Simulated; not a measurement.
Mo, configuration [Ar] 3d10 4s2 4p5 4d5 5s1 5p1 (not the ground configuration). All-electron calculation, non-relativistic Kohn-Sham, PBEsol, spin-unpolarised, spherical densities, point nucleus; relativity is left out, which matters for an element this heavy. Program: a radial shooting solver on a logarithmic mesh with Libxc functionals.

Unscreened Slater integrals over Kohn-Sham orbitals (cm^-1).

\begin{tabular}{lr}
integral & value \\ \hline
F0(5p,5p) & 43668 \\
F2(5p,5p) & 22778 \\
F0(5p,5s) & 49360 \\
G1(5p,5s) & 30410 \\
F0(5p,4d) & 55602 \\
F2(5p,4d) & 14876 \\
G1(5p,4d) & 7102.0 \\
G3(5p,4d) & 5460.9 \\
F0(5p,4p) & 57150 \\
F2(5p,4p) & 9997.9 \\
G0(5p,4p) & 1825.1 \\
G2(5p,4p) & 2297.7 \\
F0(5s,5s) & 58522 \\
F0(5s,4d) & 71192 \\
G2(5s,4d) & 13467 \\
F0(5s,4p) & 74437 \\
G1(5s,4p) & 4520.3 \\
F0(4d,4d) & 114570 \\
F2(4d,4d) & 56344 \\
F4(4d,4d) & 36476 \\
F0(4d,4p) & 132360 \\
F2(4d,4p) & 63522 \\
G1(4d,4p) & 78710 \\
G3(4d,4p) & 47802 \\
F0(4p,4p) & 160640 \\
F2(4p,4p) & 84407 \\
\end{tabular}

Derived for the open shells (J is the average intra-shell exchange parameter used in DFT+U). 4p: J = F2/5 = 16880 cm^-1. 4d: Racah B = F2/49 - 5 F4/441 = 736.3 cm^-1, C = 35 F4/441 = 2895 cm^-1, C/B = 3.93, F4/F2 = 0.647, J = (F2 + F4)/14 = 6630 cm^-1. 5p: J = F2/5 = 4556 cm^-1.

The run behind this needed 0.1 s (wall time) on one thread (processor not recorded).
